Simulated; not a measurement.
PBE exchange is replaced step by step with exact exchange (0 % is PBE, 25 % PBE0; no dispersion term), basis def2-SVP. System: Rh(trop)3 (C₂₁H₁₅O₆Rh). Charge 0, multiplicity 1. Geometry: r2SCAN-D4/def2-SVP, each spin state at its own.

Geometry of the singlet:

```xyz
43

Rh    0.001    0.002   -0.003
O     1.581    0.135    1.224
C     2.645   -0.421    0.752
C     3.819   -0.375    1.537
C     5.092   -0.887    1.299
C     5.578   -1.600    0.198
C     4.863   -1.966   -0.946
C     3.532   -1.729   -1.280
C     2.512   -1.051   -0.574
O     1.349   -0.967   -1.128
H     3.664    0.157    2.482
H     5.817   -0.700    2.099
H     6.629   -1.903    0.237
H     5.430   -2.526   -1.699
H     3.183   -2.115   -2.244
O    -1.240    1.074    1.150
C    -1.166    2.344    0.938
C    -2.014    3.190    1.690
C    -2.146    4.576    1.689
C    -1.472    5.540    0.932
C    -0.480    5.309   -0.027
C     0.074    4.110   -0.465
C    -0.193    2.776   -0.082
O     0.468    1.835   -0.667
H    -2.655    2.628    2.377
H    -2.894    4.964    2.390
H    -1.749    6.583    1.109
H    -0.074    6.204   -0.511
H     0.848    4.171   -1.238
O    -0.611   -1.789    0.657
C    -1.631   -2.250    0.015
C    -2.134   -3.516    0.395
C    -3.210   -4.250   -0.097
C    -4.109   -3.943   -1.124
C    -4.121   -2.786   -1.909
C    -3.277   -1.679   -1.880
C    -2.162   -1.392   -1.059
O    -1.541   -0.278   -1.254
H    -1.561   -3.959    1.216
H    -3.371   -5.213    0.400
H    -4.884   -4.686   -1.334
H    -4.913   -2.736   -2.665
H    -3.478   -0.879   -2.600
```

In the def2 sets Rh takes a core potential; there is no spin–orbit coupling. Single mean-field runs in def2-SVP are fitted with def2-universal-jkfit. The restricted singlet is unstable towards broken spin symmetry in Hartree–Fock (as tested in another run); at PBE with 5 % exact exchange/def2-SVP, PBE with 10 % exact exchange/def2-SVP, PBE with 15 % exact exchange/def2-SVP, PBE with 35 % exact exchange/def2-SVP and others this wasn't settled. At PBE with 50 % exact exchange/def2-SVP the charge 0 triplet is spin-contaminated (final ⟨S²⟩ up to 2.16, 2.00 for a pure state).

```json
{"exact exchange (%)": "5", "HOMO (eV)": "-4.88", "LUMO (eV)": "-2.34", "gap (eV)": "2.53", "triplet − singlet (kJ/mol)": "182.1"}
{"exact exchange (%)": "10", "HOMO (eV)": "-5.11", "LUMO (eV)": "-2.19", "gap (eV)": "2.92", "triplet − singlet (kJ/mol)": "183.6"}
{"exact exchange (%)": "15", "HOMO (eV)": "-5.34", "LUMO (eV)": "-2.04", "gap (eV)": "3.30", "triplet − singlet (kJ/mol)": "184.5"}
{"exact exchange (%)": "35", "HOMO (eV)": "-6.24", "LUMO (eV)": "-1.44", "gap (eV)": "4.80", "triplet − singlet (kJ/mol)": "181.6"}
{"exact exchange (%)": "50", "HOMO (eV)": "-6.89", "LUMO (eV)": "-1.00", "gap (eV)": "5.88", "triplet − singlet (kJ/mol)": "173.9"}
```

Run times: 10 timed runs behind this (inputs of 43 atoms) needed 4.1 to 13 s of wall time each (median 7.8 s), on one NVIDIA H100 GPU, with 2 threads of AMD EPYC 7R13. Launch command: `dft run in.yaml --threads 2 --pin off --events-out ev --progress --plain --max-ram 22528MiB --backend cuda --devices 0, --max-vram 18GiB`. The hosts and some GPUs were shared, and the program was a development build.
